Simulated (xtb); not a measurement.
HF2O, charge +1, singlet, geometry from GFN2-xTB; GFN0-xTB (xtb).

The xtb input:
```
$ xtb mol.xyz --gfn 0 --chrg 1 --acc 30 --json

# file mol.xyz
4

F     -0.02102198     1.09099780    -0.29497178
O      0.15918872     0.00284033     0.49466221
F     -0.05000597    -1.09574117    -0.27308818
H     -0.63425824     0.01996772     1.15524200
```

Q: Write the output that xtb gives for this input, abridged.

A: 
```
   ID    Z sym.   atoms
    1    9 F      1, 3
    2    8 O      2
    3    1 H      4

           -------------------------------------------------
          |                Calculation Setup                |
           -------------------------------------------------

           -------------------------------------------------
          |                 G F N 0 - x T B                 |
           -------------------------------------------------

          ...................................................
          :                      SETUP                      :
          :.................................................:
          :  # basis functions                  14          :
          :  # atomic orbitals                  14          :
          :  # shells                            8          :
          :  # electrons                        20          :
          :  electronic temp.          300.0000000     K    :
          :  accuracy                   30.0000000          :
          :  -> integral cutoff          0.2000000E+02      :
          :  -> integral neglect         0.3000000E-06      :
          ...................................................

         :::::::::::::::::::::::::::::::::::::::::::::::::::::
         ::                     SUMMARY                     ::
         :::::::::::::::::::::::::::::::::::::::::::::::::::::
         :: total energy              -9.608247005540 Eh    ::
         :: gradient norm              0.038914641093 Eh/a0 ::
         :: HOMO-LUMO gap              4.648171093652 eV    ::
         ::.................................................::
         :: H0 energy                -11.143532753921 Eh    ::
         :: repulsion energy           0.013131835747 Eh    ::
         :: electrostat energy         1.531792875264 Eh    ::
         :: -> Gsolv                   0.000000000000 Eh    ::
         ::    -> Gsasa                0.000000000000 Eh    ::
         ::    -> Gshift               0.000000000000 Eh    ::
         :: dispersion energy         -0.000236408492 Eh    ::
         :: short-range corr.         -0.009402554138 Eh    ::
         :: add. restraining           0.000000000000 Eh    ::
         :: total charge               1.000000000000 e     ::
         :::::::::::::::::::::::::::::::::::::::::::::::::::::

           -------------------------------------------------
          |                Property Printout                |
           -------------------------------------------------

    * Orbital Energies and Occupations

         #    Occupation            Energy/Eh            Energy/eV
      -------------------------------------------------------------
         1        2.0000           -0.8333679             -22.6771
         2        2.0000           -0.8107158             -22.0607
         3        2.0000           -0.6604037             -17.9705
         4        2.0000           -0.5414503             -14.7336
         5        2.0000           -0.5023220             -13.6689
         6        2.0000           -0.4914629             -13.3734
         7        2.0000           -0.4428092             -12.0495
         8        2.0000           -0.4394247             -11.9574
         9        2.0000           -0.4385747             -11.9342
        10        2.0000           -0.4112352             -11.1903 (HOMO)
        11                         -0.2404181              -6.5421 (LUMO)
        12                         -0.1371918              -3.7332
        13                         -0.0892111              -2.4276
        14                          0.1483376               4.0365
      -------------------------------------------------------------
                  HL-Gap            0.1708171 Eh            4.6482 eV
             Fermi-level            0.0000000 Eh            0.0000 eV

     #   Z          covCN         q      C6AA      α(0)
     1   9 F        0.889    -0.002     9.427     3.536
     2   8 O        2.565     0.613     8.468     3.939
     3   9 F        0.889    -0.002     9.427     3.536
     4   1 H        0.789     0.392     0.501     1.113

 Mol. C6AA /au·bohr⁶  :         94.417461
 Mol. C8AA /au·bohr⁸  :       1662.645916
 Mol. α(0) /au        :         12.124625

Wiberg/Mayer (AO) data.
largest (>0.10) Wiberg bond orders for each atom

 ---------------------------------------------------------------------------
     #   Z sym  total        # sym  WBO       # sym  WBO       # sym  WBO
 ---------------------------------------------------------------------------
     1   9 F    1.099 --     2 O    0.978
     2   8 O    2.920 --     3 F    0.978     1 F    0.978     4 H    0.964
     3   9 F    1.099 --     2 O    0.978
     4   1 H    1.071 --     2 O    0.964
 ---------------------------------------------------------------------------

Topologies differ in total number of bonds
Writing topology from bond orders to xtbtopo.mol

 dipole moment from electron density (au)
     X       Y       Z
  -0.0206   0.0172   1.6935  total (Debye):    4.305

           -------------------------------------------------
          | TOTAL ENERGY               -9.608247005540 Eh   |
          | GRADIENT NORM               0.038914641093 Eh/α |
          | HOMO-LUMO GAP               4.648171093652 eV   |
           -------------------------------------------------

normal termination of xtb
```
